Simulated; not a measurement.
Harmonic frequencies (cm⁻¹) at PBE0-D4/def2-TZVP from the program: 65, 73, 95, 97, 216, 502, 558, 574, 722, 724, 754, 952, 956, 973, 998, 1217, 1425, 1432, 2201, 2222, 2224, 3033, 3117, 3145.

Each molecule was computed in one conformer, which needn't be the lowest.

(1) Which molecule is it?
A. `[CH3][Ge][O][SiH3]`
B. `C[CH2][Ge][NH2]`
C. `C[CH2][Ge][OH]`
D. `[CH3][GeH]1[O][SiH2]1`

Results:

(1) A.

Wall times of runs on species here: PBE0-D4/def2-TZVP vibrational analysis (4 runs), 66 s to 7.9 min each. They ran on 2 to 4 threads of Intel Xeon 6975P-C or virtual AMD Turin (where recorded). Some shared hosts; development build.
